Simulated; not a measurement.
H, 1 electrons, occupied as 2p1 (not the ground configuration).

Method: scalar-relativistic Kohn-Sham, SOGGA, spin-polarised, spherical densities, point nucleus; open shells are filled with parallel spins first; computed with a radial shooting solver on a logarithmic mesh with Libxc functionals.

Energy parts (eV):
| part | energy |
|---|---|
| total | -3.392 |
| kinetic | 3.293 |
| electron-nucleus | -6.690 |
| Hartree | 2.451 |
| exchange-correlation | -2.446 |

Orbitals (lengths in bohr, moments of r in powers of bohr; <r^-3> diverges for s and p1/2; r(90%) holds 90 % of the orbital's charge):
\begin{tabular}{lrrrrrr}
orbital & occ. & eigenvalue (eV) & <1/r> & <r^2> & <r^-3> & r(90%) \\ \hline
1s up & 0 & -10.7828 & 0.9426 & 3.395 & - & 2.83 \\
2p up & 1 & -1.6834 & 0.2458 & 30.41 & 0.03821 & 7.99 \\
\end{tabular}

The highest occupied level is 2p up at -1.683 eV. The configuration is held as typed, so some empty levels lie below it. Spin moment in Bohr magnetons: 1. The density falls to 0.001 e/bohr^3 at r = 3.99 bohr. Summed over all electrons, <r^2> = 30.41 bohr^2, which gives a Langevin (diamagnetic) susceptibility term of -24.1 x 10^-6 cm^3/mol.

Cost: the run behind this needed 0.05 s on one thread (processor not recorded).
